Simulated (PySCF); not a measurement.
Two-component Hartree-Fock for At³⁺ (astatine, charge +3)

Start: [Xe] 4f14 5d10 6s2 6p2; 6p1/2 filled at m_j = -1/2, +1/2. Calculated with PySCF 2.14 in x2c-TZVPPall-2c with one added diffuse shell each of s, p, d, f type (12s12p10d4f, 126 functions): generalised Hartree-Fock with the X2C-1e Hamiltonian and a Gaussian nucleus; spin-orbit coupling (SO) screened by Boettger's factors.

```csv
spinor shell,electrons,"ε, screened SO (eV)",weight of nominal j (screened SO),"rms radius, screened SO (bohr)"
1s1/2,2,-96270.4,1.000,0.0172
2s1/2,2,-17636.1,1.000,0.0694
2p1/2,2,-16935.8,1.000,0.0585
2p3/2,4,-14331.6,1.000,0.0672
3s1/2,2,-4400.7,1.000,0.177
3p1/2,2,-4084.7,1.000,0.169
3p3/2,4,-3489.8,1.000,0.186
3d3/2,4,-2981.2,1.000,0.163
3d5/2,6,-2856.5,1.000,0.167
4s1/2,2,-1100.1,1.000,0.386
4p1/2,2,-960.40,1.000,0.388
4p3/2,4,-809.64,1.000,0.423
4d3/2,4,-583.08,1.000,0.429
4f5/2,6,-256.10,1.000,0.452
4f7/2,8,-249.57,1.000,0.455
5s1/2,2,-241.65,1.000,0.843
5p1/2,2,-189.53,1.000,0.896
5p3/2,4,-158.58,1.000,0.980
5d3/2,4,-81.399,1.000,1.17
5d5/2,6,-76.817,1.000,1.20
6s1/2,2,-51.388,1.000,1.99
6p1/2,2,-38.999,1.000,2.27
```

Q: Where does 4d5/2 lie, and what is the 4d spin-orbit splitting (screened SO)?

A: At -554.17 eV, 28.904 eV above 4d3/2.

| quantity | screened SO |
| --- | --- |
| E (hartree) | -22896.00954 |
| M_J | 0 |
| ⟨J²⟩ | 0.000 |
| ⟨L²⟩ | 1.528 |
| ⟨S²⟩ | 1.528 |

Breit and QED terms are absent; they matter most for the inner s and p1/2 levels.

Densities and radii are taken from the X2C orbitals without a picture-change correction, which distorts them close to the nucleus.

Run time: the PySCF run behind this took 2.3 s of wall time on 4 threads of Intel Xeon 6975P-C. The host was shared with other jobs. Work shared with other runs, such as the integrals, isn't counted.
